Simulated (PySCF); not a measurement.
**Computed structure and properties of [Lu(CO)]3+**

System: [Lu(CO)]3+ (singlet in the valence; each metal's 4f electrons, 14 of them, lie in its core potential, out of spins and levels); start: template (C∞v). Method: PySCF 2.14.0, RKS PBE0, Lu lcecp-1-SVP with ECP60, C def2-SVP, O def2-SVP; non-relativistic Hamiltonian with scalar-relativistic core potentials where named; density fitting; no spin-orbit coupling.

Input of the relaxation:

```python
mol = gto.M(atom='''
Lu     0.00000     0.00000    -0.40856
C      0.00000     0.00000     1.89604
O      0.00000     0.00000     3.04604''',
    basis={'Lu': 'lcecp-1-SVP', 'C': 'def2-SVP', 'O': 'def2-SVP'},
    ecp={'Lu': 'lcecp-1-SVP'},
    charge=3, spin=0)
mf = dft.RKS(mol, xc='PBE0')
mf.grids.atom_grid = (50, 194)  # f atoms: unpruned, at least (60, 302)
mf = mf.density_fit()  # fitting sets: Lu AutoAux, C def2-universal-JKFIT, O def2-universal-JKFIT
mf.conv_tol = 1e-08; mf.max_cycle = 55
mf.kernel(dm0)  # dm0: converged density of the start geometry
# quasi-Newton relaxation in Cartesian coordinates to a largest gradient under 0.00045 Eh/bohr, steps kept in the point group
```

Run from Python with OMP_NUM_THREADS=2; the lines above give its settings. Where DIIS fails, smearing, a level shift and second-order steps follow.
It took 9 s on 2 threads of Intel(R) Xeon(R) Platinum 8559C (Emerald Rapids), with other jobs on the host, from the converged density of the start.

Course of the relaxation:

| step | energy above end (eV) | largest force component within the symmetry (eV/Å) |
| --- | --- | --- |
| 0 | 0.2407 | 6.705 |
| 1 | 0.0995 | 2.631 |
| 2 | 0.0554 | 1.415 |
| 3 | 0.0209 | 0.674 |
| 4 | 0.0008 | 0.111 |
| 5 | 0.0000 | 0.014 |
| 6 | 0.0000 | 0.001 |

Relaxed geometry (C∞v):

```xyz
3

Lu    0.0000    0.0000   -0.5132
C     0.0000    0.0000    1.9681
O     0.0000    0.0000    3.0786
```

| contact | Å |
| --- | --- |
| Lu1–C2 (CO) | 2.481 |

On the finer grid (75, 302):

```
HOMO                                                          : -29.35 eV
LUMO                                                          : -21.61 eV
Dipole about the centre of mass                               : 0.96 D
Set of Mulliken populations of Lu1 outside the core potential : s 2.12, p 6.05, d 0.21, f 0.01
D3(BJ) dispersion energy (not in the energies)                : -0.057 eV
```

```
atom  Mulliken (e)  Löwdin (e)  spin (e)
 Lu1          2.60        2.43      0.00
  C2          0.08        0.16      0.00
  O3          0.32        0.41      0.00
```

The 4f levels lie in the core potential and are missing.

On the grid (50, 194), as all that follows. Harmonic modes: a minimum; lowest 271 cm⁻¹ (negative: unstable), highest 2419 cm⁻¹, zero-point energy 0.201 eV.

Taking off one CO (charge 0, singlet; the rest: singlet) in vacuum, both parts rigid, costs 3.27 eV; the small basis without counterpoise inflates it. Parting with an electron moved from the ligand to the metal can be far cheaper, even downhill.

Rigid scan of CO along the line from its metal:

```csv
distance to C2 (Å),energy (eV)
2.18,0.471
2.28,0.183
2.38,0.040
2.48,0.000
2.58,0.031
2.68,0.111
2.88,0.352
```

One start shape was tried, so this needn't be the lowest isomer.

An lcecp potential fixes the number of 4f electrons, so in runs with it no electron can move into or out of that shell.
